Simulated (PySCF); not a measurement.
# How methods differ on the ionisation energy of No⁹¹⁺

No⁹¹⁺ [Ne] 3s1 [3s1/2^1, M_J = 1/2] → No⁹²⁺ [Ne], as a difference of total energies. Calculation: PySCF 2.14, in an even-tempered Gaussian basis (17 s from 43 bohr⁻², ratio 2.4; 15 p from 55 bohr⁻², ratio 2.4; 4 d from 170 bohr⁻², ratio 2.6; 4 f from 260 bohr⁻², ratio 2.6); the two-component X2C-1e Hamiltonian. Correlated levels: 1s2 frozen; the 50 highest virtual spinors dropped. "Screened" scales the spin-orbit matrix elements by Boettger's factors to mimic the two-electron term; Breit and QED terms are absent.

| method | ionisation energy (eV) |
| --- | --- |
| GHF (spin-free) | 15866.8 |
| GMP2 (spin-free) | 15867.8 |
| GHF (screened spin-orbit) | 15861.3 |
| GMP2 (screened spin-orbit) | 15862.3 |

Breit and QED terms and the two-electron picture change are absent.

For comparison: 15800 ± 300 eV (theoretical estimate listed by NIST; NIST Atomic Spectra Database, ionization energies).
